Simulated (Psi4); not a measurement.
mercury atom (Hg), singlet (core potentials on Hg).

Here is a job for Psi4.
```
memory 2 GB

molecule mol {
0 1
  Hg    0.000000    0.000000    0.000000
}

set basis def2-svp
set reference rhf

energy('scf')
print_variables()
```

Question: What does this run give for the number of basis functions and the total energy?

Answer: 
| Property | Result |
|---|---|
| number of basis functions | 32 |
| total energy | -152.5504 Eh |
